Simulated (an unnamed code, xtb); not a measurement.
One start, two levels: [SbI3]+ (intended: bonds Sb1–I2, Sb1–I3, Sb1–I4), every atom displaced at random, sigma 0.10 A.

```xyz
4

Sb     0.1871     0.6748     0.6843
I      1.4075    -2.0707     0.5957
I     -2.2586    -0.0316     0.6377
I      0.6639     1.4275    -1.9177
```
Charge +1, spin multiplicity 2.

With GFN2-xTB in xtb the first stationary point (minimum) lies 7.13 kcal/mol below the start; the intended bonds are there; point group C3v.

Task: What does PBE0/def2-TZVP with def2 ECPs, unrestricted as run in the unnamed code give from the same start?

Result: The same connectivity: the first stationary point (minimum) lies 11.8 kcal/mol below the start; the intended bonds are there; point group C3v.
Bonds (Å): Sb1–I2 2.650, Sb1–I3 2.650, Sb1–I4 2.650; angles (°): I2–Sb1–I3 109.0, I2–Sb1–I4 109.0, I3–Sb1–I4 109.0. Spin–orbit coupling is left out, which matters for heavy atoms.
GFN2-xTB: This xTB method has no spin polarisation; the multiplicity only sets the occupations.
PBE0: Another start of this set ends 1.48 kcal/mol lower at this level (bonds 1 I–I, 3 I–Sb; Cs).
PBE0: <S²> = 0.76. Bonds are judged by distance (1.2 times the sum of covalent radii, 1.32 for bridging hydrogen, 1.5 where pieces are held stiffly; atoms across a flat four-ring of two O, N, S or halogen bridges, and doubly bridged s-block atoms, are not joined).
